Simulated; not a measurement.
fac-Mo(C2H4)3(CO)3 (C₉H₁₂MoO₃). The state is a singlet with charge 0. Geometry PBE-D4/def2-SVP.

```xyz
25

Mo   -0.1736    0.0232    0.4838
C     0.7911    1.7029   -0.9594
C    -0.3946    2.2721   -0.5100
H     1.7485    1.9867   -0.4960
H     0.8520    1.2601   -1.9650
H    -1.2994    2.2758   -1.1366
H    -0.3963    2.9928    0.3222
C    -0.4397   -1.4965    1.7346
O    -0.6007   -2.3580    2.5048
C     1.5813   -1.2903   -0.5302
C     2.1907   -0.6817    0.5609
H     1.2522   -2.3386   -0.4633
H     1.7283   -0.8925   -1.5456
H     2.8138    0.2172    0.4386
H     2.3332   -1.2275    1.5063
C    -1.9337    0.7150    1.0908
O    -2.9599    1.1013    1.4896
C    -1.2660   -0.5620   -1.5893
C    -1.5497   -1.6227   -0.7370
H    -2.0202    0.2203   -1.7651
H    -0.4754   -0.6525   -2.3494
H    -0.9817   -2.5640   -0.7886
H    -2.5164   -1.6850   -0.2139
C     0.6394    1.0141    2.0010
O     1.0769    1.5898    2.9167
```

In the def2 sets Mo takes a core potential; there is no spin–orbit coupling.

(1) Estimate the orbital energies around the gap (eV) with PBE-D4/def2-TZVP, r2SCAN-D4/def2-TZVP, PBE0-D4/def2-SVP, PBE0-D4/def2-TZVP, BHLYP-D4/def2-TZVP.

Results:

(1) 
```csv
orbital,PBE-D4/def2-TZVP,r2SCAN-D4/def2-TZVP,PBE0-D4/def2-SVP,PBE0-D4/def2-TZVP,BHLYP-D4/def2-TZVP
HOMO−9,-10.04,-10.47,-11.65,-11.69,-13.29
HOMO−8,-9.46,-9.83,-10.92,-11.01,-12.56
HOMO−7,-8.76,-9.12,-10.20,-10.27,-11.77
HOMO−6,-8.76,-9.12,-10.20,-10.27,-11.77
HOMO−5,-7.71,-7.97,-8.91,-8.96,-10.03
HOMO−4,-7.57,-7.80,-8.69,-8.73,-9.70
HOMO−3,-7.57,-7.80,-8.69,-8.73,-9.70
HOMO−2,-5.53,-5.64,-6.32,-6.36,-7.07
HOMO−1,-5.52,-5.64,-6.32,-6.36,-7.07
HOMO,-5.45,-5.56,-6.23,-6.28,-6.99
LUMO,-2.22,-2.08,-1.23,-1.34,-0.33
LUMO+1,-2.02,-1.86,-1.00,-1.10,-0.05
LUMO+2,-2.02,-1.86,-1.00,-1.10,-0.05
LUMO+3,-0.95,-0.69,0.26,0.07,0.71
LUMO+4,-0.87,-0.60,0.35,0.22,0.95
LUMO+5,-0.86,-0.60,0.36,0.22,0.95
```

Wall-clock times with 25 atoms in the input: PBE0-D4/def2-SVP single point, 45 s; PBE-D4/def2-TZVP single point, 93 s; r2SCAN-D4/def2-TZVP single point, 2 min; PBE0-D4/def2-TZVP single point, 2.8 min; BHLYP-D4/def2-TZVP single point, 4.3 min. They ran on 4 threads of Intel Xeon at 2.5 GHz. Launch command: `dft run in.yaml --threads 4 --pin off --events-out ev --progress --plain --max-ram 9574MiB`. The times give a sense of scale, and aren't a controlled comparison. The hosts were shared with other jobs. The program was a development build.
